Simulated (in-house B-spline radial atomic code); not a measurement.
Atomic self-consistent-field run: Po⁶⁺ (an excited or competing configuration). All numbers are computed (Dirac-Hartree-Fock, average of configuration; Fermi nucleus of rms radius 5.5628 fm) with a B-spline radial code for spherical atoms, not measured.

Command:
```bash
python run_scf.py task.json out
```
Settings (nuclear radius in fm, mass in u):
```
Z                84
configuration    [Kr] 4d10 4f14 5s2 5p5 5d9 6f1 6g1
hamiltonian      dirac
method           hf
spin_polarised   False
nucleus          fermi
rms_radius       5.5628
atomic_mass      208.98243
speed_of_light   137.035999084
```

Output (hartree, bohr):
```
 radial grid: 68 intervals, B-splines of order 8, outer radius 28.6567 bohr

 iter        energy (Eh)    residual
    1      -22204.320873    1.17e+00
    2      -22212.459407    2.34e-01
    3      -22213.341316    8.40e-02
    4      -22213.398589    3.40e-02
    5      -22213.407698    4.72e-03
    6      -22213.408069    1.94e-03
    7      -22213.408105    9.16e-05
    8      -22213.408106    2.41e-05
    9      -22213.408106    1.51e-06
   10      -22213.408106    1.13e-07

 total energy                    -22213.40811
 kinetic                           26054.7046
 electron-nucleus                 -56105.6976
 electron-electron                  7837.5849

 first-order corrections (not in the total)
   Gaunt                            30.1771
   retardation                      -3.1973
   frequency dependence             -0.6357
   self-energy                      23.1211
   Uehling                          -5.0645
   Wichmann-Kroll                    0.2408
   recoil                            0.0345

 orbital      occ     eigenvalue          <r>       <r^2>       <1/r>       <r^4>       r_max    small
 1s1/2      2.000     -3448.6370    0.0155386 0.000335612      105.13 3.13939e-07    0.009481  1.03e-01
 2s1/2      2.000      -631.1810    0.0646438  0.00501499     26.1213 4.44792e-05     0.05545  2.39e-02
 2p1/2      2.000      -605.7669    0.0529838  0.00352606     26.0298 2.62215e-05     0.04047  2.40e-02
 2p3/2      4.000      -515.3585    0.0621137  0.00470031      20.512 4.34389e-05     0.04838  2.10e-02
 3s1/2      2.000      -158.7500     0.167865    0.032393     9.58233  0.00159256      0.1559  8.11e-03
 3p1/2      2.000      -147.3145     0.158692   0.0294452     9.47873  0.00138108      0.1453  8.04e-03
 3p3/2      4.000      -126.7531     0.175212   0.0356832     8.03864   0.0020011      0.1611  7.18e-03
 3d3/2      4.000      -108.2947     0.152219   0.0272051     7.92032  0.00131031       0.125  7.03e-03
 3d5/2      6.000      -103.9908     0.157214   0.0288923     7.60454  0.00146162      0.1294  6.80e-03
 4s1/2      2.000       -41.2653      0.36968    0.154288     4.06193   0.0342154        0.35  2.80e-03
 4p1/2      2.000       -36.2349     0.370775    0.156462     3.94811   0.0360976      0.3476  2.70e-03
 4p3/2      4.000       -31.0643     0.403966    0.185456     3.47182   0.0506283      0.3787  2.39e-03
 4d3/2      4.000       -22.8999     0.406576    0.190761     3.27743   0.0569786      0.3694  2.19e-03
 4d5/2      6.000       -21.9252     0.417331    0.200753     3.16758   0.0629856       0.379  2.10e-03
 4f5/2      6.000       -11.2351     0.422958    0.212017     2.84576   0.0841856      0.3332  1.74e-03
 4f7/2      8.000       -11.0087     0.428709    0.217691     2.80419   0.0886326      0.3377  1.71e-03
 5s1/2      2.000       -10.7311     0.809758    0.732298     1.70462    0.758262      0.7551  7.69e-04
 5p1/2      1.667        -8.9246     0.852898    0.815912     1.60087    0.957831      0.7866  6.98e-04
 5p3/2      3.333        -7.8631      0.92599     0.96054     1.43916     1.32216      0.8545  6.09e-04
 5d3/2      3.600        -5.0414      1.06836     1.29104     1.22202     2.49634       0.954  4.58e-04
 5d5/2      5.400        -4.8891      1.09677     1.35965     1.18451     2.76279      0.9796  4.36e-04
 6f5/2      0.429        -1.2521      3.51814     14.0377     0.38521     276.169       3.545  7.41e-05
 6f7/2      0.571        -1.2477      3.53551     14.1676    0.382403     280.935       3.562  7.30e-05
 6g7/2      0.444        -0.7189      5.80842     38.3018    0.216902     2039.29       6.171  2.28e-05
 6g9/2      0.556        -0.7192      5.80397     38.2495    0.217156     2034.35       6.167  2.29e-05
```

Time taken, with all properties: 2.1 s on 1 thread of Arm Neoverse V1 (shared host).

For the Dirac Hamiltonian the kinetic term is c α·p + (β - 1)c².
